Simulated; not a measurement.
Values are calculated unless marked as measured or tabulated.
Neutral tennessine, 117 electrons, occupied as [Rn] 5f14 6d10 7s2 7p5 (a chosen configuration; the ground configuration is not known).

Level of theory: Dirac Kohn-Sham, HCTH/407, spin-unpolarised, spherical densities, finite nucleus; open shells fill j = l - 1/2 first; Fermi nuclear charge, rms radius 6.13 fm (estimated from 0.836 A^(1/3) + 0.57 fm) (a radial shooting solver on a logarithmic mesh with Libxc functionals).

Energy parts (Ry):
part                        energy
total                 -107095.8478
kinetic                161583.5609
electron-nucleus      -304582.7050
Hartree                 37488.9266
exchange-correlation    -1585.6302

Orbitals (lengths in bohr, moments of r in powers of bohr; r(max) is where P^2 peaks; r(90%) holds 90 % of the orbital's charge):
orbital  occ.  eigenvalue (Ry)    r(max)  r(90%)      <r^2>
1s1/2       2        -15886.10  0.004639  0.0173  0.0001199
2s1/2       2        -3303.824   0.03165  0.0600   0.001684
2p1/2       2        -3237.690   0.01978  0.0499   0.001051
2p3/2       4        -2207.236   0.03280  0.0692   0.002197
3s1/2       2        -895.6900   0.09199   0.147    0.01127
3p1/2       2        -859.6238   0.08293   0.139   0.009704
3p3/2       4        -608.3927    0.1080   0.174    0.01568
3d3/2       4        -548.1971   0.08122   0.154    0.01140
3d5/2       6        -507.8727   0.08717   0.162    0.01289
4s1/2       2        -262.4642    0.2042   0.304    0.05067
4p1/2       2        -243.9297    0.1978   0.300    0.04860
4p3/2       4        -171.1961    0.2432   0.363    0.07229
4d3/2       4        -141.5864    0.2291   0.358    0.06799
4d5/2       6        -130.4556    0.2403   0.375    0.07452
4f5/2       6        -91.69893    0.1949   0.354    0.06273
4f7/2       8        -88.37159    0.1997   0.362    0.06556
5s1/2       2        -71.82721    0.4044   0.584     0.1927
5p1/2       2        -63.19554    0.4057   0.594     0.1972
5p3/2       4        -41.63050    0.4893   0.716     0.2882
5d3/2       4        -28.85652    0.5017   0.761     0.3180
5d5/2       6        -25.90764    0.5241   0.797     0.3482
5f5/2       6        -10.58656    0.5505   0.921     0.4410
5f7/2       8         -9.90869    0.5621   0.942     0.4616
6s1/2       2        -14.98535    0.7856    1.15     0.7549
6p1/2       2        -11.62686    0.8152    1.22     0.8362
6p3/2       4         -6.56530     1.001    1.53      1.299
6d3/2       4         -2.51749     1.145    1.90      1.927
6d5/2       6         -2.05264     1.210    2.03      2.196
7s1/2       2         -1.75460     1.682    2.69      3.958
7p1/2       2         -0.91147     1.886    3.22      5.480
7p3/2       3         -0.33982     2.567    4.86      11.82

The highest occupied level is 7p3/2 at -4.623 eV. Summed over all electrons, <r^2> = 97.58 bohr^2, which gives a Langevin (diamagnetic) susceptibility term of -77.3 x 10^-6 cm^3/mol. The density falls to 0.001 e/bohr^3 at r = 4.87 bohr.

Run time: the calculation behind this took 0.23 s of wall time on one thread (processor not recorded).
